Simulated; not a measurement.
The numbers below are computed, except where a source is named.
Species: the neptunium ion Np2+. Configuration: [Xe] 4f14 5d10 5f6 6s1 6p6 (not the ground configuration).

Level of theory: scalar-relativistic Kohn-Sham, LDA (Slater exchange, Perdew-Wang correlation), spin-unpolarised, spherical densities, finite nucleus; Fermi nuclear charge, rms radius 5.7436 fm (a radial shooting solver on a logarithmic mesh with Libxc functionals).

Energy parts (hartree):
part                       energy
total                 -28731.7802
kinetic                33884.2636
electron-nucleus      -72800.3829
Hartree                10651.1063
exchange-correlation    -466.7672

Orbitals (lengths in bohr, moments of r in powers of bohr; r(max) is where P^2 peaks):
orbital  occ.  eigenvalue (hartree)    r(max)
1s          2             -4371.222  0.007980
2s          2             -821.1566   0.04755
2p          6             -680.5166   0.04072
3s          2             -208.3298    0.1346
3p          6             -169.3727    0.1376
3d         10             -135.9558    0.1125
4s          2             -53.66212    0.2996
4p          6             -40.93213    0.3206
4d         10             -28.26656    0.3236
4f         14             -14.90047    0.2801
5s          2             -12.26988    0.6203
5p          6              -8.29933    0.6900
5d         10              -4.17199    0.7800
6s          1              -2.23110     1.324
6p          6              -1.30200     1.593
5f          6              -0.53809     1.037

The highest occupied level is 5f at -14.642 eV. The density falls to 0.001 e/bohr^3 at r = 3.83 bohr.

The run behind this needed 0.23 s on one thread (processor not recorded).
